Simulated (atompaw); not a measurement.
curium: one change to a PAW (atompaw) potential, before and after

Cm (Z = 96), PAW, made with atompaw 4.2.0.5 (PBE, scalar-relativistic). Core [Xe] 4f14 5d10, reference 5f7 6s2 6p6 6d1 7s1.5 7p0.5. Waves: 6s (bound): rc 2.45 bohr; 7s (bound): rc 3.00 bohr; 6p (bound): rc 2.70 bohr; 7p (bound): rc 2.80 bohr; 6d (bound): rc 3.00 bohr; 6d channel at 0.7 Ry: rc 3.00 bohr; 5f (bound): rc 1.25 bohr; 5f channel at 0.1 Ry: rc 1.25 bohr. Local part: vpsmatchnc scheme with l = 4 at -0.5 Ry, radius 2.60 bohr. Core correction: smooth core density matched at 1.50 bohr. Augmentation charge: besselshape compensation charge, radius 2.95 bohr; PAW radius 3.00 bohr; waves and projectors: custom polynom2 7 10 vanderbiltortho.

All-electron outer shells of the reference configuration (PBE, scalar-relativistic, ld1.x):

```tsv
shell	level (eV)	outermost node (bohr)	outermost maximum (bohr)
5p	-248.30	0.38	0.65
5d	-121.85	0.40	0.73
6s	-56.87	0.72	1.23
6p	-26.76	0.82	1.49
5f	-7.60	0.40	0.91
7s	-5.03	1.60	3.23
6d	-2.62	0.98	2.22
7p	-1.48	2.05	4.70
```

Change: augmentation besselshape compensation charge, radius 2.95 bohr; PAW radius 3.00 bohr; waves and projectors: custom polynom gramschmidtortho.

Cutoffs: the cutoffs (Ry, on a coarse ladder) from which the occupation-weighted sum of valence levels, in a spherical-Bessel basis at the reference potential, stays within 10 and 1 mRy of its value at 400 Ry; they do not see the model core or the augmentation charge, which bear on the density cutoff.

**Question.** What does the change do?

**Answer.** The bound ghost in s disappears; the range in which the s phases agree narrows (upper end 3.9 → 0.0); the range in which the p phases agree widens (upper end 0.6 → 2.9).

| quantity | base | changed |
| --- | --- | --- |
| cutoffs, loose and tight | not determined | 120 Ry, 200 Ry |
| bound ghosts | s | none |
| s: phases at 3.02 bohr within 0.05 rad from the reference energy up to (Ry; the scan ends near 5) | 3.9 | 0.0 |
| p: phases at 3.02 bohr within 0.05 rad from the reference energy up to (Ry; the scan ends near 5) | 0.6 | 2.9 |
| d: phases at 3.02 bohr within 0.05 rad from the reference energy up to (Ry; the scan ends near 5) | 2.4 | 2.9 |
| f: phases at 3.02 bohr within 0.05 rad from the reference energy up to (Ry; the scan ends near 5) | to the end of the scan | to the end of the scan |
| lowest overlap eigenvalue by channel | s 0.44, p 0.76, d 0.88, f 0.98 | s 0.49, p 0.81, d 0.92, f 1.00 |

 A true bound ghost makes a file unfit for plane-wave use even where its test errors are small: the radial tests pick states by their node count and pass the ghost by. The cutoffs see the waves, projectors and local potential, not the compensation charge or the core.

Timing: of two timed runs behind this, the shorter needed 15 s of wall time and the longer 16 s, on one thread (processor not recorded).
